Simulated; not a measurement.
The numbers below are computed, except where a source is named.
All-electron atom: Og in [Rn] 5f14 6d10 7s2 7p6 (a chosen configuration; the ground configuration is not known).

Level of theory: scalar-relativistic Kohn-Sham, PBE, spin-polarised, spherical densities, point nucleus; hard spherical wall at 4 bohr (a radial shooting solver on a logarithmic mesh with Libxc functionals).

Energy parts (Ry):
total: -108984.5044
kinetic: 158387.9733
electron-nucleus: -303619.6723
Hartree: 37771.3341
exchange-correlation: -1524.1395

Orbitals (lengths in bohr, moments of r in powers of bohr; <r^-3> diverges for s and p1/2; r(max) is where P^2 peaks):
orbital  occ.  eigenvalue (Ry)  <r^-3>    r(max)
1s          2        -16614.83       -  0.004349
2s          2        -3484.711       -   0.03019
2p          6        -2463.010  151700   0.02961
3s          2        -945.2601       -   0.08896
3p          6        -675.7094   40920    0.1006
3d         10        -538.5386    3265   0.08396
4s          2        -277.9869       -    0.1982
4p          6        -191.4079   12160    0.2291
4d         10        -139.3710   921.8    0.2325
4f         14        -93.29449   216.2    0.1950
5s          2        -76.58650       -    0.3930
5p          6        -47.49113    3621    0.4620
5d         10        -28.12594   247.3    0.5064
5f         14        -10.73043   45.56    0.5457
6s          2        -16.02877       -    0.7605
6p          6         -7.60878   837.3    0.9359
6d         10         -2.07131   40.36     1.151
6f          0          1.44077   2.254     2.121
7s          2         -1.59689       -     1.614
7p          6          0.08007   131.8     2.202
7d          0          1.50736   11.69     2.702

The highest occupied level is 7p at 1.089 eV. The density falls to 0.001 e/bohr^3 at r = 3.73 bohr.

Run time: the calculation behind this needed 0.62 s of wall time on one thread (processor not recorded).
